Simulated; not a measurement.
Values are calculated unless marked as measured or tabulated.
Problem. Neutral californium: order these configurations by energy. Code: a radial shooting solver on a logarithmic mesh with Libxc functionals. Model: scalar-relativistic Kohn-Sham, PBEsol, spin-polarised, spherical densities, finite nucleus; Fermi nuclear charge, rms radius of each element as measured or else 0.836 A^(1/3) + 0.57 fm. Open shells are filled with parallel spins first. [Rn] 5f10 6d1 7s1; [Rn] 5f10 7s1 7p1; [Rn] 5f10 7s2; [Rn] 5f9 6d1 7s2; [Rn] 5f9 7s2 7p1.

Solution. From the lowest, in eV above it: [Rn] 5f10 7s2 0.000; [Rn] 5f10 6d1 7s1 2.430; [Rn] 5f10 7s1 7p1 2.642; [Rn] 5f9 6d1 7s2 3.177; [Rn] 5f9 7s2 7p1 4.558.

Run times: 5 timed runs behind this took 0.38 to 4.6 s of wall time each (median 0.39 s), on one thread (processor not recorded).
